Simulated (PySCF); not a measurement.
PySCF input file for CH₅BeNO, SMILES C[O][Be][NH2], PBE/def2-TZVPD. Coordinates come from a PBE-D3(BJ)/def2-SVP optimisation. Other conformers were not sampled.

```python
import numpy as np
from pyscf import gto, scf, dft, lo
from pyscf.data import radii
from pyscf.prop.polarizability import rks as pol

mol = gto.M(
    atom='''
    Be   -0.23929299    0.41553074    0.56087011
    O     0.48329619    0.03372741   -0.60060037
    C     0.72110086   -0.97899927   -1.52359016
    H     0.45744930   -0.64862691   -2.55463140
    H     1.79961267   -1.25862725   -1.53906620
    H     0.13832393   -1.90634398   -1.31053269
    N    -1.00149628    0.82872989    1.79245344
    H    -0.69566777    0.68775328    2.75760605
    H    -1.92504700    1.26678891    1.80231350
    ''',
    basis='def2-TZVPD',
    charge=0,
    spin=0,
    max_memory=1600,
    verbose=4,
)
mf = dft.RKS(mol, xc='pbe').density_fit(auxbasis='def2-universal-jkfit')
mf.grids.level = 3
mf.conv_tol = 1e-10
mf.max_cycle = 100
mf.kernel()
mf.analyze()

# [left out here: the lines that compute and print the populations, bond orders and multipoles]
```

Output:

```
[...]
MO #99  energy= 1.40562418522507   occ= 0
MO #100 energy= 1.42975273589927   occ= 0
MO #101 energy= 1.53883415191344   occ= 0
MO #102 energy= 1.54636073189671   occ= 0
MO #103 energy= 1.61763097761272   occ= 0
MO #104 energy= 1.63130969085687   occ= 0
MO #105 energy= 1.68543888176114   occ= 0
MO #106 energy= 1.7166600533455    occ= 0
MO #107 energy= 1.73104376142642   occ= 0
MO #108 energy= 1.78943520646375   occ= 0
MO #109 energy= 1.85189187007756   occ= 0
MO #110 energy= 1.88826288974235   occ= 0
MO #111 energy= 1.88890414189412   occ= 0
MO #112 energy= 1.93198117178567   occ= 0
MO #113 energy= 1.94888076930566   occ= 0
MO #114 energy= 2.0546093094232    occ= 0
MO #115 energy= 2.10022407027521   occ= 0
MO #116 energy= 2.13400991741426   occ= 0
MO #117 energy= 2.15707227456609   occ= 0
MO #118 energy= 2.21870649332665   occ= 0
MO #119 energy= 2.26418502299108   occ= 0
MO #120 energy= 2.31260702333769   occ= 0
MO #121 energy= 2.3853736985742    occ= 0
MO #122 energy= 2.40646421444373   occ= 0
MO #123 energy= 2.42493226688985   occ= 0
MO #124 energy= 2.46472836225945   occ= 0
MO #125 energy= 2.50955212735741   occ= 0
MO #126 energy= 2.54321381559084   occ= 0
MO #127 energy= 2.55175128702814   occ= 0
MO #128 energy= 2.60802676517564   occ= 0
MO #129 energy= 2.62964308718663   occ= 0
MO #130 energy= 2.72064932251863   occ= 0
MO #131 energy= 2.77047504605753   occ= 0
MO #132 energy= 2.84192256648429   occ= 0
MO #133 energy= 2.89380995635648   occ= 0
MO #134 energy= 2.97977994762418   occ= 0
MO #135 energy= 3.09630706479848   occ= 0
MO #136 energy= 3.16075660129022   occ= 0
MO #137 energy= 3.17025710760301   occ= 0
MO #138 energy= 3.20702864653783   occ= 0
MO #139 energy= 3.21564115675875   occ= 0
MO #140 energy= 3.28480655997443   occ= 0
MO #141 energy= 3.34693476927921   occ= 0
MO #142 energy= 3.36054954900491   occ= 0
MO #143 energy= 3.45722099950846   occ= 0
MO #144 energy= 3.51969591558782   occ= 0
MO #145 energy= 3.57548425606256   occ= 0
MO #146 energy= 3.62016957927754   occ= 0
MO #147 energy= 3.88419431619582   occ= 0
MO #148 energy= 4.13738580863258   occ= 0
MO #149 energy= 4.160007114211     occ= 0
MO #150 energy= 4.17157085665799   occ= 0
MO #151 energy= 4.18877673863043   occ= 0
MO #152 energy= 4.18912647963625   occ= 0
MO #153 energy= 4.25743197588931   occ= 0
MO #154 energy= 4.32327331185286   occ= 0
MO #155 energy= 4.52479639229797   occ= 0
MO #156 energy= 4.66444720067933   occ= 0
MO #157 energy= 4.72376913948433   occ= 0
MO #158 energy= 4.74772904617292   occ= 0
MO #159 energy= 4.92692097841192   occ= 0
MO #160 energy= 4.94298805599981   occ= 0
MO #161 energy= 5.04512601609809   occ= 0
MO #162 energy= 5.06759979246258   occ= 0
MO #163 energy= 5.22933216694697   occ= 0
MO #164 energy= 5.26550565781308   occ= 0
MO #165 energy= 5.27664708029952   occ= 0
MO #166 energy= 5.61485925165818   occ= 0
MO #167 energy= 5.67595401860275   occ= 0
MO #168 energy= 5.76961499301763   occ= 0
MO #169 energy= 5.86180020872203   occ= 0
MO #170 energy= 5.89144553741462   occ= 0
MO #171 energy= 6.09493103065562   occ= 0
MO #172 energy= 6.37662326315249   occ= 0
MO #173 energy= 6.39827986318098   occ= 0
MO #174 energy= 6.68461734094876   occ= 0
MO #175 energy= 6.73409239815842   occ= 0
MO #176 energy= 7.11483292463458   occ= 0
MO #177 energy= 7.66395275746276   occ= 0
MO #178 energy= 8.27865557137652   occ= 0
MO #179 energy= 22.1825258815465   occ= 0
MO #180 energy= 31.7941274283498   occ= 0
MO #181 energy= 43.6351744971596   occ= 0
 ** Mulliken pop on meta-lowdin orthogonal AOs  **
 ** Mulliken pop  **
pop of  0 Be 1s           1.99961
pop of  0 Be 2s           0.43051
pop of  0 Be 3s           0.00202
pop of  0 Be 4s           0.00007
pop of  0 Be 5s           0.00023
pop of  0 Be 2px          0.03615
pop of  0 Be 2py          0.06073
pop of  0 Be 2pz          0.02413
pop of  0 Be 3px          0.00691
pop of  0 Be 3py          0.00684
pop of  0 Be 3pz          0.01125
pop of  0 Be 4px          0.00112
pop of  0 Be 4py          0.00065
pop of  0 Be 4pz          0.00252
pop of  0 Be 5px          0.00187
pop of  0 Be 5py          0.00256
pop of  0 Be 5pz          0.00294
pop of  0 Be 3dxy         0.00128
pop of  0 Be 3dyz         0.00379
pop of  0 Be 3dz^2        0.00195
pop of  0 Be 3dxz         0.00166
pop of  0 Be 3dx2-y2      0.00170
pop of  1 O 1s            1.99993
pop of  1 O 2s            1.66608
pop of  1 O 3s            0.00487
pop of  1 O 4s            0.00062
pop of  1 O 5s            0.00080
pop of  1 O 6s            0.00031
pop of  1 O 2px           1.86227
pop of  1 O 2py           1.66545
pop of  1 O 2pz           1.65987
pop of  1 O 3px           0.01077
pop of  1 O 3py           0.01085
pop of  1 O 3pz           0.00584
pop of  1 O 4px           0.00117
pop of  1 O 4py           0.00097
pop of  1 O 4pz           0.00226
pop of  1 O 5px           0.00067
pop of  1 O 5py           0.00084
pop of  1 O 5pz           0.00063
pop of  1 O 3dxy          0.00096
pop of  1 O 3dyz          0.00298
pop of  1 O 3dz^2         0.00227
pop of  1 O 3dxz          0.00255
pop of  1 O 3dx2-y2       0.00200
pop of  1 O 4dxy          0.00087
pop of  1 O 4dyz          0.00254
pop of  1 O 4dz^2         0.00198
pop of  1 O 4dxz          0.00130
pop of  1 O 4dx2-y2       0.00142
pop of  1 O 5dxy          0.00112
pop of  1 O 5dyz          0.00316
pop of  1 O 5dz^2         0.00218
pop of  1 O 5dxz          0.00256
pop of  1 O 5dx2-y2       0.00133
pop of  1 O 4f-3          0.00006
pop of  1 O 4f-2          0.00037
pop of  1 O 4f-1          0.00040
pop of  1 O 4f+0          0.00030
pop of  1 O 4f+1          0.00045
pop of  1 O 4f+2          0.00037
pop of  1 O 4f+3          0.00005
pop of  2 C 1s            1.99985
pop of  2 C 2s            1.01829
pop of  2 C 3s            0.00342
pop of  2 C 4s            0.00070
pop of  2 C 5s            0.00016
pop of  2 C 6s            0.00027
pop of  2 C 2px           1.12839
pop of  2 C 2py           0.95025
pop of  2 C 2pz           0.98607
pop of  2 C 3px           0.00238
pop of  2 C 3py           0.00401
pop of  2 C 3pz           0.00310
pop of  2 C 4px           0.00022
pop of  2 C 4py           0.00045
pop of  2 C 4pz           0.00067
pop of  2 C 3dxy          0.00233
pop of  2 C 3dyz          0.00145
pop of  2 C 3dz^2         0.00348
pop of  2 C 3dxz          0.00211
pop of  2 C 3dx2-y2       0.00194
pop of  2 C 4dxy          0.00035
pop of  2 C 4dyz          0.00021
pop of  2 C 4dz^2         0.00045
pop of  2 C 4dxz          0.00071
pop of  2 C 4dx2-y2       0.00029
pop of  2 C 5dxy          0.00106
pop of  2 C 5dyz          0.00030
pop of  2 C 5dz^2         0.00271
pop of  2 C 5dxz          0.00163
pop of  2 C 5dx2-y2       0.00105
pop of  2 C 4f-3          0.00019
pop of  2 C 4f-2          0.00006
pop of  2 C 4f-1          0.00066
pop of  2 C 4f+0          0.00031
pop of  2 C 4f+1          0.00023
pop of  2 C 4f+2          0.00013
pop of  2 C 4f+3          0.00059
pop of  3 H 1s            0.88710
pop of  3 H 2s            0.00374
pop of  3 H 3s            0.00235
pop of  3 H 2px           0.00022
pop of  3 H 2py           0.00064
pop of  3 H 2pz           0.00072
pop of  3 H 3px           0.00046
pop of  3 H 3py           0.00069
pop of  3 H 3pz           0.00085
pop of  4 H 1s            0.88702
pop of  4 H 2s            0.00374
pop of  4 H 3s            0.00236
pop of  4 H 2px           0.00062
pop of  4 H 2py           0.00052
pop of  4 H 2pz           0.00044
pop of  4 H 3px           0.00042
pop of  4 H 3py           0.00088
pop of  4 H 3pz           0.00070
pop of  5 H 1s            0.89529
pop of  5 H 2s            0.00350
pop of  5 H 3s            0.00232
pop of  5 H 2px           0.00035
pop of  5 H 2py           0.00084
pop of  5 H 2pz           0.00068
pop of  5 H 3px           0.00045
pop of  5 H 3py           0.00094
pop of  5 H 3pz           0.00086
pop of  6 N 1s            1.99989
pop of  6 N 2s            1.42579
pop of  6 N 3s            0.00302
pop of  6 N 4s            0.00195
pop of  6 N 5s            0.00063
pop of  6 N 6s            0.00011
pop of  6 N 2px           1.42240
pop of  6 N 2py           1.75369
pop of  6 N 2pz           1.40909
pop of  6 N 3px           0.00861
pop of  6 N 3py           0.02834
pop of  6 N 3pz           0.00247
pop of  6 N 4px           0.00152
pop of  6 N 4py           0.00278
pop of  6 N 4pz           0.00211
pop of  6 N 3dxy          0.00147
pop of  6 N 3dyz          0.00104
pop of  6 N 3dz^2         0.00207
pop of  6 N 3dxz          0.00162
pop of  6 N 3dx2-y2       0.00119
pop of  6 N 4dxy          0.00075
pop of  6 N 4dyz          0.00142
pop of  6 N 4dz^2         0.00199
pop of  6 N 4dxz          0.00076
pop of  6 N 4dx2-y2       0.00081
pop of  6 N 5dxy          0.00119
pop of  6 N 5dyz          0.00219
pop of  6 N 5dz^2         0.00327
pop of  6 N 5dxz          0.00262
pop of  6 N 5dx2-y2       0.00088
pop of  6 N 4f-3          0.00049
pop of  6 N 4f-2          0.00030
pop of  6 N 4f-1          0.00046
pop of  6 N 4f+0          0.00039
pop of  6 N 4f+1          0.00077
pop of  6 N 4f+2          0.00022
pop of  6 N 4f+3          0.00037
pop of  7 H 1s            0.75707
pop of  7 H 2s            0.00412
pop of  7 H 3s            0.00336
pop of  7 H 2px           0.00187
pop of  7 H 2py           0.00693
pop of  7 H 2pz           0.00093
pop of  7 H 3px           0.00198
pop of  7 H 3py           0.00642
pop of  7 H 3pz           0.00044
pop of  8 H 1s            0.75708
pop of  8 H 2s            0.00412
pop of  8 H 3s            0.00336
pop of  8 H 2px           0.00224
pop of  8 H 2py           0.00704
pop of  8 H 2pz           0.00044
pop of  8 H 3px           0.00172
pop of  8 H 3py           0.00638
pop of  8 H 3pz           0.00074
 [note: PySCF takes these on meta-Lowdin orbitals]
 ** Mulliken atomic charges  **
charge of    0Be =      1.39950
charge of    1O =     -0.92543
charge of    2C =     -0.12047
charge of    3H =      0.10322
charge of    4H =      0.10330
charge of    5H =      0.09476
charge of    6N =     -1.08867
charge of    7H =      0.21690
charge of    8H =      0.21689
Dipole moment(X, Y, Z, Debye): -0.51869, -0.46167,  0.38456
Mulliken charges [-0.426   0.0725 -0.3482  0.1776  0.1777  0.1976 -0.2335  0.1911  0.1911] spin [0. 0. 0. 0. 0. 0. 0. 0. 0.]
lowdin charges [ 0.2793 -0.2368 -0.2064  0.0821  0.0821  0.0808 -0.0725 -0.0043 -0.0043] spin [0. 0. 0. 0. 0. 0. 0. 0. 0.]
meta_lowdin charges [ 1.3995 -0.9254 -0.1205  0.1032  0.1033  0.0948 -1.0887  0.2169  0.2169] spin [0. 0. 0. 0. 0. 0. 0. 0. 0.]
IAO charges [ 1.5835 -1.0128 -0.1919  0.1292  0.1294  0.1224 -1.286   0.2631  0.2631] spin [0. 0. 0. 0. 0. 0. 0. 0. 0.]
bond order Be1-O2: Mayer 1.571, Wiberg (Lowdin) 1.312
bond order Be1-C3: Mayer 0.023, Wiberg (Lowdin) 0.207
bond order O2-C3: Mayer 0.754, Wiberg (Lowdin) 2.058
bond order O2-H4: Mayer 0.041, Wiberg (Lowdin) 0.193
bond order C3-H4: Mayer 0.973, Wiberg (Lowdin) 0.866
bond order O2-H5: Mayer 0.040, Wiberg (Lowdin) 0.193
bond order C3-H5: Mayer 0.971, Wiberg (Lowdin) 0.866
bond order H4-H5: Mayer 0.025, Wiberg (Lowdin) 0.114
bond order O2-H6: Mayer 0.006, Wiberg (Lowdin) 0.189
bond order C3-H6: Mayer 0.942, Wiberg (Lowdin) 0.866
bond order H4-H6: Mayer 0.030, Wiberg (Lowdin) 0.113
bond order H5-H6: Mayer 0.030, Wiberg (Lowdin) 0.113
bond order Be1-N7: Mayer 1.490, Wiberg (Lowdin) 1.251
bond order O2-N7: Mayer 0.236, Wiberg (Lowdin) 0.220
bond order Be1-H8: Mayer 0.024, Wiberg (Lowdin) 0.160
bond order N7-H8: Mayer 0.969, Wiberg (Lowdin) 1.169
bond order Be1-H9: Mayer 0.024, Wiberg (Lowdin) 0.160
bond order N7-H9: Mayer 0.969, Wiberg (Lowdin) 1.169
bond order H8-H9: Mayer 0.033, Wiberg (Lowdin) 0.147
dipole / D [-0.5187 -0.4617  0.3846] traceless quadrupole (Buckingham) / D A [[ 0.0649 -3.1235  0.1081]
 [-3.1235 -2.4831  1.5334]
 [ 0.1081  1.5334  2.4182]]
ESP charges [ 1.0378 -0.602  -0.0709  0.082   0.0827  0.0449 -1.5137  0.4702  0.4691]
Isotropic polarizability 46.1223320128
Polarizability anisotropy 8.21023318878
 [note: this figure uses only the diagonal of the tensor and depends on the axes; the off-diagonal elements (xy -2.33, xz -7.18, yz 7.24 bohr^3) make the true anisotropy much larger]
```

The calculation finished and met its thresholds. Plain Mulliken and Löwdin analyses are unreliable in a basis with diffuse functions: the negative Mulliken charge on Be and the Löwdin Wiberg index of 2.058 for the O–C single bond should not be read chemically.

Cost: about 60 core-seconds (a rough figure).
